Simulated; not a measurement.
Reactions of C₂H₆GeSi, SMILES `C#C[SiH2][GeH3]`.

Computed with an electronic-structure code on PBE0-D4/def2-TZVP structures; ΔE is electronic, products minus reactants. CCSD(T)/CBS adds triple-zeta CCSD(T) − MP2 to the extrapolated MP2 energy (def2 sets, frozen cores). This one scheme is used for every species. Elements past krypton have def2 core potentials. For Ge, In outer-core shells are correlated without core-valence functions, which leaves a few kJ/mol of doubt a bond. Scalar relativity is left out up to krypton. One conformer a species, not always the lowest.

```csv
reaction,HF/CBS(def2) (kJ/mol),CCSD(T)/CBS(def2) (kJ/mol)
`C#C[SiH2][GeH3]` + `N=CF` → `N=[C](F)[GeH3]` + `C#C[SiH3]`,32,36
`C#C[SiH2][GeH3]` + `OCS` → `C#CSCO` + `[SiH3][GeH3]`,64,57
`C#C[SiH2][GeH3]` + `[SiH3]Cl` → `Cl[SiH2][SiH2][GeH3]` + `C#C`,47,28
`C#C[SiH2][GeH3]` + CH₃OH → `C[O][GeH3]` + `C#C[SiH3]`,-26,-3
`C#C[SiH2][GeH3]` + `N=C=O` → `O=C=[N][GeH3]` + `C#C[SiH3]`,-56,-23
`C#C[SiH2][GeH3]` + H₂O → `C#C[SiH2]O` + GeH₄,-103,-72
`C#C[SiH2][GeH3]` + `[OH][Ge]([OH])([F])[Cl]` → `[OH][Ge]([F])([Cl])[GeH3]` + `C#C[SiH2]O`,-78,-75
`C#C[SiH2][GeH3]` + `CC[SiH3]` → `C[CH]([SiH3])[GeH3]` + `C#C[SiH3]`,32,26
`C#C[SiH2][GeH3]` + `C[CH2][In]([F])[Cl]` → `[F][In]([Cl])[GeH3]` + `C#C[SiH2]CC`,-71,-58
`C#C[SiH2][GeH3]` + `C=C[SiH2][AlH2]` → `C#C[SiH2][AlH2]` + `C=C[SiH2][GeH3]`,-3,-3
```

Largest T1 diagnostic: 0.018, for `N=C=O`.

Wall times of runs on species here: PBE0-D4/def2-TZVP vibrational analysis (22 runs), 0.8 s to 4.1 min each. They ran on 2 to 4 threads of various AMD EPYC, Arm Neoverse and Intel Xeon processors (where recorded), plus one NVIDIA H100 GPU for one of the runs. Some shared hosts and GPUs; development build.
